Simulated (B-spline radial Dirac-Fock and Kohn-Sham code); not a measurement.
Electron momentum distribution of Es⁺: Compton profiles

System: the Es⁺ ion in the configuration [Rn] 5f11 7p1 (an excited configuration).

Level of theory: the impulse approximation on Dirac-Fock densities; a radial finite-basis atomic code. pz is in atomic units of momentum; subshell profiles are per electron, for a selection of subshells; open shells are spread over both j values by their weights.

```csv
pz,J total,J 4d5/2,J 5f5/2,J 5f7/2,J 7p3/2
0,11.14,0.0540,0.148,0.154,1.29
0.1,11.11,0.0540,0.148,0.154,1.28
0.2,10.96,0.0540,0.148,0.154,1.15
0.3,10.60,0.0540,0.148,0.154,0.848
0.4,10.15,0.0540,0.148,0.154,0.490
0.5,9.729,0.0540,0.148,0.154,0.228
0.6,9.378,0.0540,0.148,0.154,0.0922
0.8,8.778,0.0540,0.148,0.153,0.0281
1,8.180,0.0540,0.147,0.152,0.0264
1.2,7.593,0.0540,0.144,0.149,0.0209
1.4,7.068,0.0540,0.140,0.144,0.0133
1.6,6.626,0.0540,0.135,0.137,0.00750
1.8,6.256,0.0540,0.128,0.129,0.00401
2,5.935,0.0539,0.120,0.120,0.00220
2.5,5.222,0.0538,0.0972,0.0956,0.00104
3,4.531,0.0535,0.0748,0.0724,0.00100
4,3.324,0.0519,0.0391,0.0368,0.000597
5,2.556,0.0484,0.0179,0.0165,0.000211
7,1.840,0.0359,0.00341,0.00309,9.83e-05
10,1.199,0.0152,0.00167,0.00163,4.24e-05
15,0.6055,0.00284,0.00105,0.000981,1.07e-05
20,0.3493,0.00228,0.000376,0.000341,6.89e-06
30,0.1431,0.00119,3.95e-05,3.40e-05,< 1e-6
40,0.07001,0.000358,4.92e-06,4.03e-06,< 1e-6
60,0.02338,3.14e-05,< 1e-6,< 1e-6,< 1e-6
100,0.005791,< 1e-6,< 1e-6,< 1e-6,< 1e-6
```

J(0) = 11.14. The 6p3/2 subshell gives the largest part, 15 %.

Mean momentum ⟨p⟩ by subshell (a.u.): 1s1/2 129, 2s1/2 45.8, 2p1/2 59.0, 2p3/2 45.1, 3s1/2 22.4, 3p1/2 26.6, 3p3/2 22.4, 3d3/2 26.9, 3d5/2 25.7, 4s1/2 12.0, 4p1/2 13.6, 4p3/2 11.9, 4d3/2 13.4, 4d5/2 12.9, 4f5/2 14.3, 4f7/2 14.0, 5s1/2 6.18, 5p1/2 6.67, 5p3/2 5.85, 5d3/2 6.00, 5d5/2 5.76, 5f5/2 4.66, 5f7/2 4.50, 6s1/2 2.55, 6p1/2 2.60, 6p3/2 2.10, 7p1/2 0.608, 7p3/2 0.552.

Values without a named source are computed, but for edge energies of neutral atoms, which are taken from tables.
